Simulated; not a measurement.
Reactions of `FCC=CBr`.

Isolated molecules relaxed with PBE0-D4/def2-TZVP; ΔE leaves out vibrations. CCSD(T)/CBS is the MP2 limit (def2-TZVPP, def2-QZVPP) plus CCSD(T) − MP2 in def2-TZVPP, frozen cores. This one scheme is used for every species. Double bonds are as drawn, so ΔE can hold a change between cis and trans. Functionals use def2-TZVPP. Triplets are unrestricted, without spin–orbit coupling. def2 core potentials past Kr. For Br, Sn outer-core shells are correlated without core-valence functions, which leaves a few kJ/mol of doubt a bond. Scalar relativity is left out up to krypton. One conformer a species, not always the lowest.

```
                                            reaction  CCSD/CBS(def2) (kcal/mol)  PBE0-D4 (kcal/mol)  r2SCAN-D4 (kcal/mol)  B2PLYP (kcal/mol)
         `FC/C=C/Br` + `OCCCF` → `FCCCOCF` + `C=CBr`                        1.5                 1.1                   0.1                0.7
`FC/C=C/Br` + `[OH][SnH3]` → `FC[O][SnH3]` + `C=CBr`                        2.6                 2.4                   1.5                2.0
               `FC/C=C/Br` + CH₄ → `CC/C=C\Br` + H–F                      -11.2                -9.7                  -7.6               -7.7
               `FC/C=C/Br` + H–F → `F/C=C/Br` + `CF`                       15.8                13.9                  12.8               13.2
                     `FC/C=C/Br` → `C=CBr` + `[CH]F`                       88.7                95.5                  94.6               89.3
        `FC/C=C/Br` → `F/C=C/Br` + `[CH2]` (triplet)                      104.0               105.0                 100.3              104.2
               `FC/C=C/Br` + H₂O → `OC/C=C/Br` + H–F                        0.0                -0.1                   0.8                0.7
                `FC/C=C/Br` + H–F → `F/C=C\CF` + HBr                        5.9                 4.3                   3.1                4.2
            `FC/C=C/Br` + `C=N` → `C=N/C=C/CF` + HBr                       -6.1                -7.9                  -8.3               -6.7
   `FC/C=C/Br` + `O[SiH3]` → `[SiH3]O/C=C\Br` + `CF`                       11.0                 9.5                   9.5                9.9
```

(1) Give the CCSD(T)/CBS values in the same order. (An estimate is asked.)

Largest T1 diagnostic: 0.018, for `[CH]F`.

Results:

(1) The calculation gave: 1.3, 2.6, -11.6, 16.2, 89.4, 106.5, -0.3, 6.7, -6.1, 11.0 kcal/mol.

Wall times of runs on species here (2 to 15 atoms): PBE0-D4/def2-TZVPP single point (21 runs), 0.15 to 5.5 s each on 2 to 4 threads, plus one NVIDIA H100 GPU for one of the runs; CCSD(T)/def2-QZVPP single point (9 runs), 0.75 s to 1.9 min each on 2 to 4 threads; CCSD(T)/def2-TZVPP single point (21 runs), 0.25 s to 6.1 min each on 2 to 4 threads, plus one NVIDIA H100 GPU for one of the runs; PBE0-D4/def2-TZVP vibrational analysis (17 runs), 0.8 s to 3.1 min each on 2 to 4 threads. They ran on various AMD EPYC, Arm Neoverse and Intel Xeon processors (where recorded). Some hosts and some GPUs were shared with other jobs. The program was a development build.
